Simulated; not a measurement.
Species: Sn III. Configuration: [Kr] 4d10 5s2.

Calculated with a radial shooting solver on a logarithmic mesh with Libxc functionals: scalar-relativistic Kohn-Sham, B86b exchange with PBE correlation, spin-polarised, spherical densities, finite nucleus; Fermi nuclear charge, rms radius 4.6519 fm.

Energy parts (eV):
total: -168084.284
kinetic: 175486.359
electron-nucleus: -405596.950
Hartree: 66517.156
exchange-correlation: -4490.849

Orbitals (lengths in bohr, moments of r in powers of bohr; r(max) is where P^2 peaks; r(90%) holds 90 % of the orbital's charge):
\begin{tabular}{lrrrrr}
orbital & occ. & eigenvalue (eV) & r(90%) & r(max) & <r> \\ \hline
1s & 2 & -29033.60 & 0.0522 & 0.01877 & 0.02905 \\
2s & 2 & -4397.944 & 0.194 & 0.1061 & 0.1255 \\
2p & 6 & -3949.919 & 0.178 & 0.08494 & 0.1096 \\
3s & 2 & -862.8743 & 0.499 & 0.3075 & 0.3393 \\
3p & 6 & -716.4400 & 0.507 & 0.3009 & 0.3377 \\
3d & 10 & -490.9938 & 0.496 & 0.2511 & 0.3146 \\
4s & 2 & -151.4297 & 1.18 & 0.7456 & 0.8185 \\
4p & 6 & -107.1947 & 1.30 & 0.7884 & 0.8855 \\
4d & 10 & -43.2361 & 1.69 & 0.8863 & 1.091 \\
5s & 2 & -26.1318 & 3.22 & 1.944 & 2.215 \\
5p & 0 & -17.8194 & 3.92 & 2.309 & 2.671 \\
\end{tabular}

The highest occupied level is 5s at -26.132 eV. For comparison, the ionisation energy in NIST's Atomic Spectra Database is 30.506 eV (measured). In exact Kohn-Sham theory the highest level is minus the ionisation energy, but local and semilocal functionals leave it too shallow, through self-interaction and a potential that decays too fast; potentials with the right tail come closer. Summed over all electrons, <r^2> = 34.41 bohr^2, which gives a Langevin (diamagnetic) susceptibility term of -27.3 x 10^-6 cm^3/mol.

The calculation behind this took 0.23 s on one thread of Intel Xeon Platinum 8375C. The host was shared with other jobs, which can slow a run.
